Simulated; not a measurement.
A set of 12 reactions (group exchange), with CCSD(T)/CBS values in kJ/mol:

```csv
reaction,ΔE
`F[SiH2][SiH](F)S` + GeH₄ → `F[SiH](S)[GeH3]` + `F[SiH3]`,-26.4
`CCB(F)S` + `CC#CC` → `CC#CCCC` + `FBS`,41.9
`C=C[B](C)[GaH][F]` + `FCCl` → `F[CH2][GaH][F]` + `C=CB(C)Cl`,-144.9
`FCBCl` + `FC[Se][SiH3]` → `[SiH3][Se]BCl` + `FCCF`,-100.8
`N[SiH](N)[GeH3]` + `N=CNCS` → `N=C[SiH](N)N` + `SC[NH][GeH3]`,28.6
`COC(=S)[TeH]` + `C[SiH2]F` → `F[SiH2]C[TeH]` + `COC=S`,9.5
`CO/C=C\[SeH]` + `[SH][SnH3]` → `[SH][SnH2][SeH]` + `C=COC`,-137.0
`CC[Si]SC` + `CSC` → `CS[Si]SC` + `CCC`,-101.6
`FCBCl` + `F[SiH](F)F` → `F[Si](F)(F)BCl` + `CF`,28.4
`[NH2][AlH][SiH2][SiH2]Cl` + `CCl` → `[SiH3][SiH2]Cl` + `[NH2][AlH][CH2]Cl`,25.2
`C=C[SiH2]CN` + `BNC(=C)C` → `BN[SiH2]C=C` + `C=C(C)CN`,-75.9
`O[SiH2]CBr` + `NCC=C=O` → `N[SiH](O)CBr` + `CC=C=O`,-145.6
```

Isolated molecules relaxed with PBE0-D4/def2-TZVP; ΔE leaves out vibrations. CCSD(T)/CBS adds triple-zeta CCSD(T) − MP2 to the extrapolated MP2 energy (def2 sets, frozen cores). This one scheme is used for every species. DFT in def2-TZVPP. B3LYP here is the variant with VWN-RPA as its local correlation; programs differ in this. Elements past krypton have def2 core potentials. For Br, Ga, Ge, Se, Sn, Te outer-core shells are correlated without core-valence functions, which leaves a few kJ/mol of doubt a bond. Scalar relativity is left out up to krypton. Each species was taken in one conformer, which may not be the lowest. Close contacts that the SMILES don't draw, and that count in the energies: Cl···Al 2.70 Å in `[NH2][AlH][CH2]Cl`.

Q: Give the mean, mean absolute and largest difference (level minus CCSD(T)/CBS, kJ/mol) for: PBE-D4, r2SCAN-D4, PBE0-D4, B3LYP-D4, PBE, r2SCAN, B3LYP, HF/def2-TZVPP, MP2/def2-TZVPP, CCSD/def2-TZVPP, HF/def2-QZVPP, MP2/def2-QZVPP, HF/CBS(def2), MP2/CBS(def2). (Best estimate.)

A: The calculation gave: 
```json
{"level": "PBE-D4", "mean": "9.7", "mean absolute": "11.2", "largest": "27.6"}
{"level": "r2SCAN-D4", "mean": "5.5", "mean absolute": "6.6", "largest": "21.5"}
{"level": "PBE0-D4", "mean": "6.4", "mean absolute": "7.2", "largest": "23.5"}
{"level": "B3LYP-D4", "mean": "4.2", "mean absolute": "5.1", "largest": "11.7"}
{"level": "PBE", "mean": "9.7", "mean absolute": "10.7", "largest": "27.9"}
{"level": "r2SCAN", "mean": "5.4", "mean absolute": "6.5", "largest": "21.6"}
{"level": "B3LYP", "mean": "4.3", "mean absolute": "5.0", "largest": "12.2"}
{"level": "HF/def2-TZVPP", "mean": "-3.7", "mean absolute": "6.1", "largest": "-22.2"}
{"level": "MP2/def2-TZVPP", "mean": "-0.9", "mean absolute": "4.0", "largest": "8.6"}
{"level": "CCSD/def2-TZVPP", "mean": "0.0", "mean absolute": "3.2", "largest": "11.8"}
{"level": "HF/def2-QZVPP", "mean": "-3.8", "mean absolute": "6.5", "largest": "-21.9"}
{"level": "MP2/def2-QZVPP", "mean": "-1.4", "mean absolute": "3.7", "largest": "-7.0"}
{"level": "HF/CBS(def2)", "mean": "-3.8", "mean absolute": "6.5", "largest": "-21.9"}
{"level": "MP2/CBS(def2)", "mean": "-1.7", "mean absolute": "4.2", "largest": "8.0"}
```

The largest T1 diagnostic in the set is 0.017, for `COC=S` (customary mark 0.02).

CCSD(T)/CBS is a level of theory with its own doubt, and the functionals carry their triple-zeta basis error, so these figures describe this set and don't rank the functionals.

Wall times of runs on species here (5 to 16 atoms): PBE-D4/def2-TZVPP single point (47 runs), 0.65 to 7.5 s each on 2 to 4 threads, plus one NVIDIA H100 GPU for 2 of the runs; B3LYP-D4/def2-TZVPP single point (47 runs), 0.8 to 9.5 s each on 2 to 4 threads, plus one NVIDIA H100 GPU for 2 of the runs; r2SCAN-D4/def2-TZVPP single point (47 runs), 1.1 to 12 s each on 2 to 4 threads, plus one NVIDIA H100 GPU for 2 of the runs; CCSD(T)/def2-QZVPP single point (6 runs), 13 s to 3.1 min each on 2 to 4 threads; PBE0-D4/def2-TZVP relaxation (46 runs), 2.5 s to 2.1 min each on 2 to 4 threads, plus one NVIDIA H100 GPU for 3 of the runs; PBE0-D4/def2-TZVP vibrational analysis (32 runs), 7.5 s to 6.5 min each on 2 to 4 threads, plus one NVIDIA H100 GPU for 2 of the runs. They ran on various AMD EPYC, Arm Neoverse and Intel Xeon processors (where recorded). Some hosts and some GPUs were shared, and the program was a development build.
